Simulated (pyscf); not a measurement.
[H₃C–Ga–OH]• → •H₂C–GaH–OH, a hydrogen shift (doublet surface; C–H broken, Ga–H formed). PySCF, gas phase, ωB97X-D3(BJ)/def2-SVP geometries. MP2 and CC: frozen core, UHF for open shells. ΔMP2 is the change of the MP2 total energy from the triple- to the quadruple-zeta basis. Energies in kcal/mol from the reactant's lowest minimum found.

Small-basis levels: PySCF, no dispersion term, spherical d functions. AM1 to PM7: differences of heats of formation from MOPAC, which are fitted to 298 K values and so differ in kind from electronic energies by zero-point and thermal terms. GFN2-xTB: tblite. Open shells are spin-unrestricted. 

```tsv
level	barrier	reaction energy
HF/STO-3G	73.0	+9.3
HF/6-31G*+LANL2DZ	73.1	+15.6
MP2/6-31G*+LANL2DZ	75.5	+26.5
BP86/6-31G*+LANL2DZ	60.7	+25.2
PBE/6-31G*+LANL2DZ	61.7	+26.9
B3LYP/STO-3G	69.2	+28.8
M06-2X/6-31G*+LANL2DZ	66.9	+22.0
B3LYP/6-311+G**+LANL2DZ	63.4	+23.1
B3LYP/def2-SVP	___	+23.9
GFN2-xTB	64.4	+34.4
AM1	___	+46.6
PM7	62.2	+3.6
CCSD(T)/def2-TZVPP + ΔMP2(QZVPP)	___	+21.8
```

**Question.** Complete the blanks.

**Answer.** 
- B3LYP/def2-SVP, barrier: 64.2
- AM1, barrier: 48.5
- CCSD(T)/def2-TZVPP + ΔMP2(QZVPP), barrier: 63.5

Against the last row the barrier runs from -15.1 (AM1) to +11.9 kcal/mol (MP2/6-31G*+LANL2DZ). CCSD(T)/def2-TZVPP + ΔMP2(QZVPP) has limits of its own. The same reactants have a lower exit, to H₃C–GaH–O• (barrier +57.4 kcal/mol at ωB97M-D3(BJ)/def2-TZVP, against +66.7 kcal/mol here). This is the saddle that the search found; another between the same sides may lie lower. The CCSD(T) − MP2 part came from the unnamed code, without density fitting, on the same reference. A UHF reference is spin-contaminated (at the saddle <S²> is 0.91 in 6-31G*+LANL2DZ and 0.99 in STO-3G, against 0.75 for a pure doublet), which harms MP2 most. In the last row the frozen core leaves gallium's 3d shell correlated, and def2-TZVPP describes it poorly, which can shift differences by a few kcal/mol. LANL2DZ puts that shell into its core potential, so the MP2 row doesn't correlate it. In the def2 sets elements up to Kr have no core potential.
